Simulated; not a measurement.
Values are calculated unless marked as measured or tabulated.
Problem. These are the eigenvalues of the occupied orbitals of an atom or ion with whole-number occupations (hartree). Code: a radial shooting solver on a logarithmic mesh with Libxc functionals. Model: Dirac Kohn-Sham, HCTH/407, spin-unpolarised, spherical densities, point nucleus.

1s1/2: -3617.345
2s1/2: -658.5454
2p1/2: -633.6204
2p3/2: -532.5151
3s1/2: -161.5948
3p1/2: -150.3014
3p3/2: -127.4182
3d3/2: -109.1282
3d5/2: -104.3308
4s1/2: -38.56667
4p1/2: -33.58976
4p3/2: -27.82621
4d3/2: -19.78130
4d5/2: -18.70565
4f5/2: -8.18292
4f7/2: -7.92216
5s1/2: -7.42615
5p1/2: -5.61956
5p3/2: -4.40937
5d3/2: -1.82027
5d5/2: -1.65576
6s1/2: -0.80860
6p1/2: -0.38733
6p3/2: -0.25402

Which element is it, and in what charge state? The configuration may be excited. Open shells, if any, fill j = l - 1/2 first.

Solution. Z = 86, radon, charge 0: Rn in [Rn]. The list shows which subshells hold electrons but not how many an open one holds; the 1s level, -3617.3 hartree, gives Z - s = 85.1 by -(Z - s)^2/2, which with screening and relativity narrows Z to a few neighbours, and the depths of the outer levels then fix element, charge and occupations together.

Run time: the calculation behind this needed 0.27 s of wall time on one thread (processor not recorded).
